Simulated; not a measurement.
Reactions of C₂H₅FSSi, SMILES `FC=C([SiH3])S`.

Program: an electronic-structure code. Geometries: PBE0-D4/def2-TZVP. ΔE: electronic, gas phase. CCSD(T)/CBS adds triple-zeta CCSD(T) − MP2 to the extrapolated MP2 energy (def2 sets, frozen cores). This one scheme is used for every species. Double bonds are as drawn, so ΔE can hold a change between cis and trans. DFT in def2-TZVPP. B3LYP here is the variant with VWN-RPA as its local correlation; programs differ in this. For Mg outer-core shells are correlated without core-valence functions, which leaves a few kJ/mol of doubt a bond. One conformer a species, not always the lowest. Close contacts that the SMILES don't draw, and that count in the energies: H···Al 2.00 Å in `C[SiH]([AlH2])N[SiH3]`.

```csv
reaction,PBE-D4 (kcal/mol),ωB97M-V (kcal/mol),B3LYP-D4 (kcal/mol)
`F/C=C(\[SiH3])S` + `[SiH3]N[SiH2]Cl` → `[SiH3][SiH2]N[SiH2]Cl` + `F/C=C\S`,-4.0,-0.1,-1.4
`F/C=C(\[SiH3])S` + `OBN[SiH3]` → `OB([SiH3])N[SiH3]` + `F/C=C\S`,1.5,4.7,3.7
`F/C=C(\[SiH3])S` + `[OH][Mg][SH]` → `[SiH3][O][Mg][SH]` + `F/C=C\S`,-26.7,-29.4,-29.9
`F/C=C(\[SiH3])S` + `C=N` → `C=N/C([SiH3])=C\F` + H₂S,-2.1,-1.5,-2.4
`F/C=C(\[SiH3])S` + `C[SiH](N)[AlH2]` → `C[SiH]([AlH2])N[SiH3]` + `F/C=C\S`,-18.7,-19.3,-18.7
`F/C=C(\[SiH3])S` + `B[SiH2]N` → `B[SiH2]N[SiH3]` + `F/C=C\S`,-12.4,-14.0,-14.3
`F/C=C(\[SiH3])S` + `OC1[SiH2]S1` → `[SiH3]OC1[SiH2]S1` + `F/C=C\S`,-17.7,-20.0,-20.8
```

Give the CCSD(T)/CBS values in the same order. (Best estimate.)

Computed: -0.7, 4.3, -30.5, -1.4, -19.0, -14.3, -20.3 kcal/mol.

Largest T1 diagnostic: 0.014, for `[SiH3]OC1[SiH2]S1`.

Wall-clock times of runs on species here (3 to 15 atoms): PBE-D4/def2-TZVPP single point (17 runs), 0.2 to 5.5 s each on 2 to 4 threads, plus one NVIDIA H100 GPU for one of the runs; PBE0-D4/def2-TZVP vibrational analysis (11 runs), 2.9 s to 6.3 min each on 2 to 4 threads. They ran on various AMD EPYC, Arm Neoverse and Intel Xeon processors (where recorded). Some hosts and some GPUs were shared with other jobs. The program was a development build.
